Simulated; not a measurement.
Stepwise reaction of `C[Se][SiH2][Se]C` with hydrogen sulfide, as a gas-phase model of exchange steps in deposition or etching. ΔE in kJ/mol.

Isolated molecules relaxed with PBE0-D4/def2-TZVP; ΔE leaves out vibrations. CBS: MP2 limit from def2 TZ/QZ plus the TZ coupled-cluster correction, frozen cores. This one scheme is used for every species. Functionals use def2-TZVPP. B3LYP here is the variant with VWN-RPA as its local correlation; programs differ in this. For Se outer-core shells are correlated without core-valence functions, which leaves a few kJ/mol of doubt a bond. Scalar relativity is left out up to krypton. Each species was taken in one conformer, which may not be the lowest.

```
step                                              reaction  PBE-D4  B3LYP-D4  ωB97M-V  CCSD(T)/CBS
   1  `C[Se][SiH2][Se]C` + H₂S → `C[Se][SiH2]S` + `C[SeH]`     1.8       1.8      0.0          4.4
```

Problem. Give the row of step 2, `C[Se][SiH2]S` + H₂S → `S[SiH2]S` + `C[SeH]`. (An estimate is asked.)

Solution. Computed: 
| step | reaction | PBE-D4 | B3LYP-D4 | ωB97M-V | CCSD(T)/CBS |
| --- | --- | --- | --- | --- | --- |
| 2 | `C[Se][SiH2]S` + H₂S → `S[SiH2]S` + `C[SeH]` | 12.8 | 12.2 | 10.2 | 13.5 |

Problem. By hand: ΔE of the 2 steps together at CCSD(T)/CBS.

Solution. (4.4) + (13.5) = 17.9 kJ/mol, or 8.9 kJ/mol a step.

In ΔE each step is higher than the one before. PBE-D4 differs from CCSD(T)/CBS by -2.6 to -0.7 kJ/mol a step. Isolated molecules leave out the surface, adducts and barriers. Largest T1 diagnostic: 0.011.

Wall-clock times of runs on species here (3 to 13 atoms): PBE-D4/def2-TZVPP single point (5 runs), 0.2 to 3.1 s each on 2 to 4 threads, plus one NVIDIA H100 GPU for one of the runs; PBE0-D4/def2-TZVP vibrational analysis (3 runs), 2.9 to 75 s each on 2 threads. They ran on AMD EPYC 7R13 or Arm Neoverse V1 (where recorded). Some hosts and some GPUs were shared with other jobs. The program was a development build.
